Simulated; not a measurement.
input.yaml

```yaml
crystal:
  periodic: [false, false, false]
  atoms:
    - { symbol: Si, position_ang: [0.0, 0.0, 0.0] }
    - { symbol: F, position_ang: [0.0, 0.0, 1.94] }
    - { symbol: H, position_ang: [1.3768, 0.0, -0.4862] }
    - { symbol: H, position_ang: [-0.6877, 1.1914, -0.4862] }
    - { symbol: H, position_ang: [-0.6877, -1.1914, -0.4862] }
    - { symbol: O, position_ang: [-1.879, 0.0, 0.6243] }
    - { symbol: Si, position_ang: [-3.1189, -0.9102, -0.0514] }
    - { symbol: H, position_ang: [-2.618, -2.2382, -0.3935] }
    - { symbol: H, position_ang: [-4.211, -1.0354, 0.9095] }
    - { symbol: H, position_ang: [-3.6069, -0.249, -1.2582] }
    - { symbol: H, position_ang: [-1.1493, 0.0, 1.6846] }
basis:
  gaussian: { orbitals: "6-31G*" }
hamiltonian:
  xc: hf
relax:
  f_tol: 0.15
  max_steps: 25
  restrain:
    - { distance: [0, 5], at: 2.88, k: 30.0 }
    - { distance: [10, 1], at: 2.12, k: 30.0 }
    - { distance: [0, 1], at: 1.59, k: 30.0 }
    - { distance: [10, 5], at: 1.01, k: 30.0 }
```

Launched with:

```bash
$ dft run input.yaml --threads 1 --pin off --max-ram 2048MiB --backend cpu --events-out ev --progress --plain --runs-dir out
```

Hardware: 1 thread of Arm Neoverse V2, on a shared host.

Problem. Roughly how long does this run take, and how much memory?

Solution. 21 s, with a peak of 0.15 GiB, for 14 ionic steps.
